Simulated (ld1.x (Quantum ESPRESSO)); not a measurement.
**protactinium (Pa): one change to a TM potential, before and after**

```
Element                 : Pa (Z = 91)
Generator               : ld1.x (Quantum ESPRESSO) 7.5
Type                    : norm-conserving Troullier–Martins (Kleinman–Bylander form)
Functional              : PBE
Relativity              : scalar-relativistic
Frozen core             : [Xe] 4f14 5d10 6s2
Valence charge          : 11
Reference configuration : 5f2 6p6 6d2 7s1 7p0
Partial waves           : 7s (bound): rc 3.50 bohr; 6p (bound): rc 1.80 bohr; 6d (bound): rc 3.95 bohr; 5f (bound): rc 1.05 bohr
Local potential         : all-electron potential smoothed inside 2.50 bohr (lloc = -1)
Core correction         : none
```

All-electron outer shells of the reference configuration (PBE, scalar-relativistic, ld1.x):

| shell | level (eV) | outermost node (bohr) | outermost maximum (bohr) |
| --- | --- | --- | --- |
| 5d | -92.31 | 0.43 | 0.82 |
| 6s | -44.83 | 0.80 | 1.39 |
| 6p | -21.64 | 0.91 | 1.65 |
| 7s | -3.84 | 1.80 | 3.58 |
| 6d | -1.92 | 1.10 | 2.49 |
| 5f | -1.58 | 0.45 | 1.11 |
| 7p | -1.04 | 2.28 | 5.22 |

Change: core correction a·sin(br)/r model core inside 1.02 bohr.

Cutoffs: the cutoffs (Ry, on a coarse ladder) from which the occupation-weighted sum of valence levels, in a spherical-Bessel basis at the reference potential, stays within 10 and 1 mRy of its value at 400 Ry; they do not see the model core or the augmentation charge, which bear on the density cutoff. Errors are all-electron minus pseudo energies relative to the spin-unpolarised reference configuration.

**Question.** Predict the effect on cutoff, ghosts and configuration errors.

**Answer.** The potential gets neither clearly harder nor softer (160 Ry and 180 Ry → 160 Ry and 180 Ry); both files keep a bound ghost (s); of the 7 tests that both files solve, the error grows in 5 and shrinks in 2 by more than 15 % and 0.3 meV (median size 9.6 → 14.6 meV). A model core, the more so a compact one, raises the density cutoff, which this test does not measure.

| quantity | base | changed |
| --- | --- | --- |
| cutoff, loose | 160 Ry | 160 Ry |
| cutoff, tight | 180 Ry | 180 Ry |
| bound ghosts | s | s |
| error for 5f2 6p6 6d1 7s2 7p0, meV [ΔE -1.86 eV] | -5.0 | -6.5 |
| error for 5f2 6p6 6d1 7s1 7p0, meV [ΔE 4.73 eV] | +3.4 | +0.4 |
| error for 5f2 6p6 6d1 7s0 7p0, meV [ΔE 16.55 eV] | +4.7 | -15 |
| error for 5f2 6p6 6d0 7s2 7p1, meV [ΔE -0.26 eV] | -13 | -25 |
| error for 5f2 6p6 6d0 7s0 7p0, meV [ΔE 34.44 eV] | +41 | -29 |
| error for 5f2 6p6 6d2 7s0 7p0, meV [ΔE 6.13 eV] | -9.6 | -13 |
| error for 5f3 6p6 6d0 7s2 7p0, meV [ΔE -1.06 eV] | -40 | -107 |
| s: phases at 4.30 bohr within 0.05 rad from the reference energy up to (Ry; the scan ends near 5) | n/a | n/a |
| p: phases at 4.30 bohr within 0.05 rad from the reference energy up to (Ry; the scan ends near 5) | 2.6 | 2.6 |
| d: phases at 4.30 bohr within 0.05 rad from the reference energy up to (Ry; the scan ends near 5) | 1.0 | 1.0 |
| f: phases at 4.30 bohr within 0.05 rad from the reference energy up to (Ry; the scan ends near 5) | 0.8 | 0.8 |

Base: These tests converged, but a pseudo level misses the all-electron one widely, so the file describes the atom poorly there or has found another state: 5f2 6p6 6d0 7s0 7p0: empty 7s by 2.4 eV (a node warning on the way). A true bound ghost makes a file unfit for plane-wave use even where its test errors are small: the radial tests pick states by their node count and pass the ghost by.

Of two timed runs behind this, the shorter took 2.5 s of wall time and the longer 3.6 s, on one thread (processor not recorded).
